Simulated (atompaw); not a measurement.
# Logarithmic derivatives: manganese, PAW (atompaw)

atompaw 4.2.0.5 input, output lines left out:

```
Mn 25
GGA-PBE scalarrelativistic loggrid 1500 logderivrange -6 5 276
4 4 3 0 0 0
4 1 0
3 2 5
0 0 0
c
c
c
v
c
v
v
v
2
2.05 1.95 1.65 1.40
y
4.35
n
n
y
2.1
n
custom rrkj vanderbiltortho besselshape
3 1 troulliermartins
2.05
2.05
1.50
2.05
2.05
1.50
```

The phase is arctan(r·u′/u) with u = r·R(r), unwrapped; energies in Ry, scanned from -6 to 5 Ry. A pole is an energy at which the radial function vanishes at the test radius. The pseudo phase is shifted by a multiple of π to meet the all-electron one at the reference energy, and phase errors are pseudo minus all-electron; the curves can meet again beyond the range given. Levels narrower than the energy grid can be missing from the lists of poles.

Task: For each channel, where are the poles, and over which energies does the pseudopotential scatter like the atom?

Result:

```json
{"channel": "s", "radius (bohr)": "2.05", "reference energy (Ry)": "-0.38", "poles, all-electron": "4.60", "poles, pseudo": "-2.17, 4.60", "unbroken range about the reference energy with phases within 0.05 rad": "above -2.1", "phase error 1 Ry above the reference energy (rad)": "-0.002"}
{"channel": "p", "radius (bohr)": "2.05", "reference energy (Ry)": "-0.10", "poles, all-electron": "-3.88", "poles, pseudo": "-3.88, 0.68", "unbroken range about the reference energy with phases within 0.05 rad": "below 0.4", "phase error 1 Ry above the reference energy (rad)": "-2.747"}
{"channel": "d", "radius (bohr)": "2.05", "reference energy (Ry)": "-0.50", "poles, all-electron": "-0.07", "poles, pseudo": "-0.07", "unbroken range about the reference energy with phases within 0.05 rad": "the whole range", "phase error 1 Ry above the reference energy (rad)": "+0.002"}
```

Note: ghost state, extra bound levels that the all-electron valence spectrum of the same l lacks: s at -29.9 eV. A true bound ghost makes a file unfit for plane-wave use.

Phases in the p channel:

```csv
E (Ry),all-electron,pseudo
-6.00,1.341,1.337
-5.52,1.322,1.317
-5.04,1.290,1.284
-4.56,1.208,1.199
-4.08,-0.853,-0.858
-3.60,-1.708,-1.712
-3.12,-1.780,-1.786
-2.64,-1.821,-1.827
-2.16,-1.858,-1.865
-1.68,-1.898,-1.905
-1.20,-1.948,-1.954
-0.72,-2.014,-2.018
-0.24,-2.113,-2.113
0.24,-2.272,-2.284
0.72,-2.558,-5.095
1.20,-3.072,-5.761
1.68,-3.690,-6.282
2.16,-4.098,-6.806
2.64,-4.318,-7.160
3.12,-4.447,-7.369
3.60,-4.529,-7.497
4.08,-4.587,-7.583
4.56,-4.631,-7.643
```

Time and hardware: the atompaw run behind this needed 4.9 s on one thread (processor not recorded).
